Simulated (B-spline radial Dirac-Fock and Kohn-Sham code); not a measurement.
Binding energies of Db⁷⁴⁺

System: the Db⁷⁴⁺ ion, 1s2 2s2 2p6 3s2 3p6 3d10 4s2 4p1 (predicted ground configuration); nuclear rms radius 5.9599 fm (A = 268).

The run's input, task.json:

```json
{"items": [{
  "Z": 105,
  "q": 74,
  "cfg": [[1, 0, 2], [2, 0, 2], [2, 1, 6], [3, 0, 2], [3, 1, 6], [3, 2, 10], [4, 0, 2], [4, 1, 1]],
  "A": 268,
  "rrms": 5.9599,
  "do": ["binding"]
}]}
```

Launch: `python xray_run.py task.json out`

Method: Dirac-Fock (average of configuration) total-energy differences with a finite nucleus, the Breit interaction including its frequency dependence, and self-energy and vacuum-polarisation corrections. Computed with a radial finite-basis atomic code. No correlation. Energies are counted from the vacuum level.

All terms are in eV, carry their sign (relaxation lowers the binding energy) and add up to the binding energy; ⟨r⟩ is the mean radius of the orbital in the initial state.

```
  subshell  −ε (Koopmans)  relaxation    Gaunt  retardation  self-energy  vacuum polarisation  binding energy  ⟨r⟩ (bohr)
    K (1s)       167281.0      -68.60  -850.75        81.51      -600.86               186.15        166028.4       0.011
   L1 (2s)        37280.7      -24.39  -114.45         9.62      -109.34                33.58         37075.7       0.045
L2 (2p1/2)        36296.8      -30.61  -188.16        15.00       -18.60                 6.55         36081.0       0.036
L3 (2p3/2)        28682.7      -22.39  -109.70        28.08       -10.39                -0.87         28567.4       0.048
   M1 (3s)        13407.5       -4.50   -27.39         2.72       -26.63                 8.34         13360.0       0.117
M2 (3p1/2)        12965.7       -5.66   -42.76         2.97        -5.42                 1.84         12916.6       0.109
M3 (3p3/2)        11059.5       -3.76   -24.96         6.64        -3.27                -0.27         11033.8       0.129
M4 (3d3/2)        10419.8       -5.50   -19.49         2.12         1.20                -0.31         10397.8       0.110
M5 (3d5/2)        10064.9       -4.74   -14.34         2.32         0.37                -0.28         10048.3       0.116
   N1 (4s)         6580.0       -0.48    -9.85         1.14        -9.23                 2.90          6564.4       0.233
 N2,3 (4p)         5953.7       -0.42   -10.78         2.17        -1.43                 0.16          5943.4       0.255
```

For the deepest level, K (1s), the Breit terms make up -0.463 % of the binding energy, QED -0.250 % and orbital relaxation -0.041 %.

Spin-orbit splittings: 2p 7513.5 eV, 3p 1882.8 eV, 3d 349.6 eV.

Going to the tabulated ground configuration of the next ion removes an electron from N2,3 (4p), computed at 5943.4 eV. NIST lists 6380 ± 90 eV as the ionisation energy of this species (theoretical), +436.65 eV from the computed value. Where a p, d or f shell is open in either ion the computed value averages over both j values and all terms, while the table refers to the lowest levels; that difference holds spin-orbit splitting (largest in heavy or highly charged ions), term energies where several electrons share open shells, and correlation, and it can reach 10 % or more.
